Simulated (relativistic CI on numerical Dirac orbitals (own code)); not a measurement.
# Line list: Electric-dipole lines, Mt91+

Calculated at this level of theory: Dirac-Coulomb-Breit CI, separate exchange-only KLI orbitals for each configuration, model QED (radiative potential, 1s self-energy scaled to tabulated hydrogen-like ionisation energies), unscaled Slater integrals (own radial code, finite nucleus).

Configurations in the expansion (outside the closed core [Ne]): 3s²3p⁶, 3s²3p⁵3d, 3s3p⁶3d, 3s²3p⁵4s, 3s²3p⁵4p, 3s²3p⁵4d, 3s²3p⁵4f, 3s3p⁶4s, 3s3p⁶4p, 3p⁶3d4p, 3s3p⁶4d, 3s²3p⁵5s, 3s3p⁶4f, 3s²3p⁵5p, 3s²3p⁵5d, 3s²3p⁵5f, 3s²3p⁵5g, 3s²3p⁵6s, 3s3p⁶5s, 3s²3p⁵6p, 3s²3p⁵6d, 3s3p⁶5p, 3p⁶3d², 3p⁵3d³, 3p⁵3d²4s, 3p⁵3d²4p, 3p⁵3d²4d, 3p⁵3d²4f, 3p⁶3d4s, 3p⁵3d4s², 3p⁵3d4s4p, 3p⁵3d4s4d, 3p⁵3d4s4f. Double excitations out of closed p, d and f shells are left out; levels of such configurations are missing from the list, as are those of other unlisted configurations, and high levels can miss mixing partners. These lack a partner that the ground configuration has and come out too high: 3s²3p⁵5s, 3s²3p⁵5p, 3s²3p⁵5d, 3s²3p⁵5f, 3s²3p⁵5g.

```csv
λ vac (nm),Lower,Upper,A (s⁻¹),log gf,S velocity/length
0.17776,3s²3p⁶ ¹S0 [1],3s²3p⁵4d ¹P°1 [34],1.12e+15,0.20,0.98
0.18437,3s²3p⁵3d ³F°2 [10],3s²3p⁵4f ³G3 [152],1.14e+15,0.61,0.99
0.18452,3s3p⁶3d ³D1 [12],3s3p⁶4f ³F°2 [181],1.01e+15,0.41,0.99
0.18483,3s3p⁶3d ³D2 [13],3s3p⁶4f ³F°3 [182],1.13e+15,0.61,0.99
0.18487,3s²3p⁵3d ³P°1 [3],3s²3p⁵4f ³D2 [42],7.07e+14,0.26,0.98
0.18499,3s²3p⁵3d ³D°2 [5],3s²3p⁵4f ³F3 [43],9.07e+14,0.51,0.99
0.18501,3s²3p⁵3d ³F°3 [4],3s²3p⁵4f ³G4 [41],1.13e+15,0.72,1.00
0.18592,3s²3p⁵3d ³D°1 [11],3s²3p⁵4f ³F2 [153],9.70e+14,0.40,0.99
0.19591,3s²3p⁵3d ³P°2 [14],3s²3p⁵4f ³D3 [157],1.09e+15,0.64,0.98
0.19601,3s3p⁶3d ³D3 [16],3s3p⁶4f ³F°4 [189],1.13e+15,0.77,0.98
0.19606,3s²3p⁵3d ³F°3 [15],3s²3p⁵4f ³G4 [158],1.14e+15,0.77,0.99
0.19629,3s²3p⁵3d ³F°4 [6],3s²3p⁵4f ³G5 [48],1.13e+15,0.86,1.00
0.19633,3s²3p⁵3d ¹D°2 [7],3s²3p⁵4f ¹F3 [49],9.43e+14,0.58,0.98
0.19653,3s3p⁶3d ¹D2 [17],3s3p⁶4f ¹F°3 [191],1.08e+15,0.64,0.99
0.19664,3s²3p⁵3d ³D°3 [8],3s²3p⁵4f ³F4 [50],1.01e+15,0.72,0.99
0.19797,3s²3p⁵3d ¹P°1 [9],3s²3p⁵4f ¹D2 [51],9.13e+14,0.43,1.00
0.41132,3s²3p⁵4d ³F°3 [30],3s²3p⁵5f ³G4 [164],1.77e+14,0.61,0.99
0.41590,3s²3p⁶ ¹S0 [1],3s²3p⁵3d ³D°1 [11],1.24e+14,-0.01,0.93
0.42425,3s²3p⁵3d ³F°3 [4],3s3p⁶3d ³D2 [13],1.49e+14,0.30,0.99
0.42449,3s²3p⁵3d ³F°4 [6],3s3p⁶3d ³D3 [16],1.36e+14,0.41,1.00
0.43263,3s²3p⁵4d ³F°4 [32],3s²3p⁵5f ³G5 [167],1.89e+14,0.77,0.99
0.43321,3s²3p⁵4d ³D°3 [35],3s²3p⁵5f ³F4 [170],1.68e+14,0.63,1.00
0.45022,3s²3p⁵4f ³G4 [41],3s²3p⁵5g ³H°5 [172],3.13e+14,1.02,1.00
0.45053,3s²3p⁵4f ³D2 [42],3s²3p⁵5g ³G°3 [173],2.38e+14,0.71,1.00
0.45088,3s²3p⁵4f ³F3 [43],3s²3p⁵5g ³G°4 [174],2.78e+14,0.88,1.00
0.45846,3s²3p⁵4f ³G5 [48],3s²3p⁵5g ³H°6 [175],3.17e+14,1.11,1.00
0.45947,3s²3p⁵4f ¹F3 [49],3s²3p⁵5g ¹G°4 [178],2.73e+14,0.89,0.99
0.46032,3s²3p⁵4f ³F4 [50],3s²3p⁵5g ³G°5 [180],2.94e+14,1.01,1.00
0.46220,3s²3p⁵4f ¹D2 [51],3s²3p⁵5g ¹F°3 [176],2.64e+14,0.77,0.99
1.0926,3s²3p⁵4s ³P°2 [18],3s²3p⁵4p ³D3 [22],2.26e+13,0.45,1.02
```

Terms are leading LS components. Brackets give the number of a level in order of energy, since labels repeat. The list gives strong lines, with weight on those to low levels, among the lowest 400 of 2050 levels, so that lines to higher ones, which can be the strongest, are missing. Levels whose partners in the same complex of configurations lie outside the list can be far off, and so can their lines. Rates are taken at the computed energies, electric ones in the length gauge. A velocity-to-length ratio far from 1 marks an uncertain rate.

At this charge energies of transitions that change n are usually good to better than 1 %, and those within a shell (Δn = 0) to a few per cent.

(1) From the table, what is the radiative lifetime of 3s²3p⁵4d ¹P°1?

Answers

(1) The listed rates from this level add up to about 1.12e+15 s⁻¹, 100 % of its decay; with all channels τ = 8.88e-16 s.

LS names give the leading component of a level, which can be under half, so a name can repeat, a term be missing and a line seem to break the LS rules.

Cost: the run behind this needed 6.8 s of wall time on one thread of Intel Xeon Platinum 8488C (Sapphire Rapids). The host was shared with other jobs.
